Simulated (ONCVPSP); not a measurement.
Scattering properties, ONCV potential for S (Z = 16)

ONCVPSP 4.0.1 input, shortened (lines: element, Z, core and valence counts, functional; n l f; lmax; l rc ep ncon nbas qcut; lloc lpopt rc5 dvloc0; l nproj debl; icmod fcfact rcfact), PBE, scalar-relativistic:

```
  S 16.00    3    2        4      upf
    1    0    2.00
    2    0    2.00
    2    1    6.00
    3    0    2.00
    3    1    4.00
    2
    0    1.40    0.00    5    8    5.20
    1    1.60    0.00    4    8    6.20
    2    1.35    0.30    5    8    8.10
    4    5    1.05    0.00
    0    1    0.80
    1    2    0.80
    2    2    1.40
    0    0.00    0.00
```

The phase is arctan(r·R′/R) of the radial function R(r), unwrapped; energies in Ha, scanned from -2 to 5 Ha. A pole is an energy at which the radial function vanishes at the test radius. The pseudo phase is shifted by a multiple of π to meet the all-electron one at the reference energy, and phase errors are pseudo minus all-electron; the curves can meet again beyond the range given. Levels narrower than the energy grid can be missing from the lists of poles.

Question: For each channel, where are the poles, and over which energies does the pseudopotential scatter like the atom?

Answer:

| channel | radius (bohr) | reference energy (Ha) | poles, all-electron | poles, pseudo | unbroken range about the reference energy with phases within 0.05 rad | phase error 1 Ha above the reference energy (rad) |
| --- | --- | --- | --- | --- | --- | --- |
| s | 1.42 | -0.63 | 2.90 | 1.25, 3.98 | below 0.8 | -0.021 |
| p | 1.62 | -0.26 | 2.04 | 2.04 | below 4.1 | -0.000 |
| d | 1.37 | 0.30 | 3.53 | 3.53 | the whole range | +0.000 |

Note: no bound ghost flagged; GHOST(+) flagged for s at 40.3 eV.

Phases in the d channel:

```
E (Ha)  all-electron  pseudo
 -1.98         1.044   1.044
 -1.62         0.975   0.975
 -1.26         0.882   0.882
 -0.90         0.749   0.749
 -0.54         0.552   0.552
 -0.18         0.260   0.260
  0.18        -0.130  -0.130
  0.54        -0.533  -0.533
  0.90        -0.849  -0.849
  1.26        -1.066  -1.066
  1.62        -1.213  -1.213
  1.98        -1.318  -1.318
  2.34        -1.397  -1.397
  2.70        -1.460  -1.460
  3.06        -1.512  -1.512
  3.42        -1.558  -1.558
  3.78        -1.600  -1.600
  4.14        -1.642  -1.642
  4.50        -1.685  -1.685
  4.86        -1.732  -1.732
```

Timing: the ONCVPSP run behind this took 2.6 s of wall time on one thread (processor not recorded).
